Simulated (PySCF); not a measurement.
Magnetic shielding above rings: a mixed set.

Probes without a nucleus sit at each ring's centroid and 1 Å off its mean plane on both sides; NICS is minus the shielding there, NICSzz its component along the normal. Level: GIAO PBE0/pcSseg-1 (PySCF, non-relativistic, gas phase) on the GFN2-xTB geometries, one conformer each. Atom numbers follow the mapped SMILES.

Task: Order these rings by mean NICS(1)zz, lowest (most negative) first (ppm).
A. ring C3–P4–C5–C6–S9 in `[CH:1]#[C:2][c:3]1[p:4][cH:5][c:6]([O:7][CH3:8])[s:9]1`
B. ring C3–C4–Si5–N8 in `[CH:1]#[C:2][C@@H:3]1[CH2:4][Si@H:5]([CH2:6][F:7])[NH:8]1`
C. ring C7–C8–C9–C10 in `[CH3:1][N:2]1[CH2:3][CH2:4][CH2:5][N:6]1[CH:7]1[CH2:8][CH2:9][CH2:10]1`
D. ring C8–C9–C10 in `[CH3:1][NH:2]/[N:3]=[C:4](\[CH:5]([CH3:6])[CH3:7])[CH:8]1[CH2:9][CH2:10]1`
E. ring C2–C3–N4–N5–C6 in `[F:1][c:2]1[cH:3][n:4][nH:5][cH:6]1`
F. ring C2–C3–C4–C5–N6–C7 in `[NH2:1][c:2]1[cH:3][cH:4][cH:5][n:6][cH:7]1`
G. ring C6–C7–C8–C9–C10 in `[CH3:1][CH2:2][CH2:3][NH:4][N:5]=[C:6]1[CH2:7][CH2:8][CH2:9][CH2:10]1`

Result: E (-30.7), F (-25.7), D (-23.1), A (-18.3), G (-2.6), B (2.4), C (4.5).

```json
{"SMILES": "Fc1cn[nH]c1", "ring": "5-membered ring with 2 N; formal bonds all aromatic", "NICS(0)": "-15.7", "NICS(1)": "-11.8", "NICS(1)zz": "-30.7", "HOMA": "0.97", "rms pucker (Å)": "0.00", "ring atoms with four or more neighbours": "0"}
{"SMILES": "Nc1cccnc1", "ring": "6-membered ring with N; formal bonds all aromatic", "NICS(0)": "-7.3", "NICS(1)": "-10.3", "NICS(1)zz": "-25.7", "HOMA": "0.98", "rms pucker (Å)": "0.00", "ring atoms with four or more neighbours": "0"}
{"SMILES": "CN/N=C(\\C(C)C)C1CC1", "ring": "3-membered carbocycle; formal bonds all single", "NICS(0)": "-44.4", "NICS(1)": "-8.4", "NICS(1)zz": "-23.1", "HOMA": "–", "rms pucker (Å)": "0.00", "ring atoms with four or more neighbours": "3"}
{"SMILES": "C#Cc1pcc(OC)s1", "ring": "5-membered ring with P and S; formal bonds all aromatic", "NICS(0)": "-10.6", "NICS(1)": "-9.4", "NICS(1)zz": "-18.3", "HOMA": "0.69", "rms pucker (Å)": "0.00", "ring atoms with four or more neighbours": "0"}
{"SMILES": "CCCNN=C1CCCC1", "ring": "5-membered carbocycle; formal bonds all single", "NICS(0)": "-2.9", "NICS(1)": "-3.3", "NICS(1)zz": "-2.6", "HOMA": "–", "rms pucker (Å)": "0.17", "ring atoms with four or more neighbours": "4"}
{"SMILES": "C#C[C@@H]1C[Si@H](CF)N1", "ring": "4-membered ring with N and Si; formal bonds all single", "NICS(0)": "-4.7", "NICS(1)": "-1.2", "NICS(1)zz": "2.4", "HOMA": "–", "rms pucker (Å)": "0.06", "ring atoms with four or more neighbours": "3"}
{"SMILES": "CN1CCCN1C1CCC1", "ring": "4-membered carbocycle; formal bonds all single", "NICS(0)": "0.2", "NICS(1)": "-0.4", "NICS(1)zz": "4.5", "HOMA": "–", "rms pucker (Å)": "0.07", "ring atoms with four or more neighbours": "4"}
```

NICS(0) gives another order. The isotropic NICS(1) gives another order. HOMA uses Krygowski's 1993 parameters; it is left out where a ring has a four-coordinate atom, a triple bond, no multiple bond or a kind of bond without parameters. NICS(1) and NICS(1)zz are means over the two faces.

Cost: 7 timed runs behind this (PBE0/pcSseg-1 NMR shielding; inputs of 9 to 26 atoms) took 12 s to 3.4 min of wall time each (median 78 s), on one thread of various Arm Neoverse and Intel Xeon processors (where recorded). Some hosts were shared, so the times are rough.
